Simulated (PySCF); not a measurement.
**Bonding in (Cl2In-mu-OMe)2**

Species: (Cl2In-mu-OMe)2, C2H6Cl4In2O2.
Z-matrix (Å and degrees, PBE0-D3(BJ)/def2-SVP geometry), rows numbered from 1:
```
In
Cl  1  2.3302
Cl  1  2.3217  2  120.74
O   1  2.1268  2  111.21  3  -139.21
C   4  1.4157  1  126.88  2    44.48
In  4  2.1241  1  101.10  2  -105.18
Cl  6  2.3304  4  109.65  1   102.03
Cl  6  2.3202  4  110.83  1  -112.75
O   6  2.1242  4   78.97  1    -2.09
C   9  1.4181  1  123.31  2   -34.30
H   5  1.1009  4  110.12  1    48.75
H   5  1.1019  4  109.79  1   167.04
H   5  1.1027  4  111.55  1   -72.30
H  10  1.1013  9  109.80  1  -179.27
H  10  1.1009  9  109.75  1   -60.94
H  10  1.1024  9  111.67  1    60.17
```

Bond orders from the PBE0/pcSseg-1 (def2-TZVP on In) density (PySCF). Geometry: PBE0-D3(BJ)/def2-SVP, one conformer, isolated molecule. Atoms past krypton carry effective core potentials; spin–orbit coupling is left out.

Q: Set the Mayer orders of the bonds beside their lengths.

A: 
```tsv
bond	length (Å)	Mayer order
In1–Cl2	2.330	0.959
In1–Cl3	2.322	0.982
In1–O4	2.127	0.414
In1–O9	2.129	0.422
O4–C5	1.416	0.879
O4–In6	2.124	0.406
C5–H11	1.101	0.960
C5–H12	1.102	0.958
C5–H13	1.103	0.954
In6–Cl7	2.330	0.957
In6–Cl8	2.320	0.981
In6–O9	2.124	0.421
O9–C10	1.418	0.870
C10–H14	1.101	0.957
C10–H15	1.101	0.959
C10–H16	1.102	0.950
```

Bonds between the same two heavy elements. Cl–In: lowest In6–Cl7 and In1–Cl2 (0.957, 2.330 Å), highest In1–Cl3 and In6–Cl8 (0.982, 2.322 Å). In–O: all 4 within 0.02 of one another (0.406 to 0.422). C–O: all 2 within 0.02 of one another (0.870 to 0.879). Bonds named together lie within 0.004.

Q: Sum the orders of all bonds at each heavy atom with more than one neighbour.

A: In1 2.777, O4 1.699, C5 3.751, In6 2.765, O9 1.713, C10 3.736. Orders between atoms that aren't bonded are not in these sums.

Mayer orders depend on the basis set.

These values come from a run that also computed NMR shieldings. On one thread, Arm Neoverse V1 (aarch64), shared host, this took 1.9 min (with the writing of density and orbital grids) and 1.6 GiB of memory at its peak.
